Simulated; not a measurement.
Reactions of `FB(S)[SiH2][SiH3]`.

Program: an electronic-structure code. Geometries: PBE0-D4/def2-TZVP. ΔE: electronic, gas phase. CBS: MP2 limit from def2 TZ/QZ plus the TZ coupled-cluster correction, frozen cores. This one scheme is used for every species. For Se outer-core shells are correlated without core-valence functions, which leaves a few kJ/mol of doubt a bond. Scalar relativity is left out up to krypton. One conformer a species, not always the lowest.

**Question.** Order these by ΔE at CCSD(T)/CBS, lowest first. (An estimate is asked.)
A. `FB(S)[SiH2][SiH3]` + `BC=C` → `C=CB[SiH2][SiH3]` + `FBS`
B. `FB(S)[SiH2][SiH3]` + HCl → `[SiH3][SiH2]Cl` + `FBS`
C. `FB(S)[SiH2][SiH3]` + `OCF` → `FCO[SiH2][SiH3]` + `FBS`
D. `FB(S)[SiH2][SiH3]` + CH₃OH → `COB(F)S` + `[SiH3][SiH3]`
E. `FB(S)[SiH2][SiH3]` + `B[SeH]` → `B[Se][SiH2][SiH3]` + `FBS`
F. `FB(S)[SiH2][SiH3]` + NH₃ → `NB(F)S` + `[SiH3][SiH3]`
G. `FB(S)[SiH2][SiH3]` + `NCF` → `FCN[SiH2][SiH3]` + `FBS`

**Answer.** D (-34.7 kcal/mol), F (-28.7 kcal/mol), B (-25.0 kcal/mol), C (-21.0 kcal/mol), E (-17.8 kcal/mol), G (-11.9 kcal/mol), A (-1.5 kcal/mol).

Largest T1 diagnostic: 0.015, for `FB(S)[SiH2][SiH3]`.

Wall-clock times of runs on species here: PBE0-D4/def2-TZVP vibrational analysis (12 runs), 1.5 s to 3 min each. They ran on 2 to 4 threads of various AMD EPYC, Arm Neoverse and Intel Xeon processors (where recorded). Some shared hosts; development build.
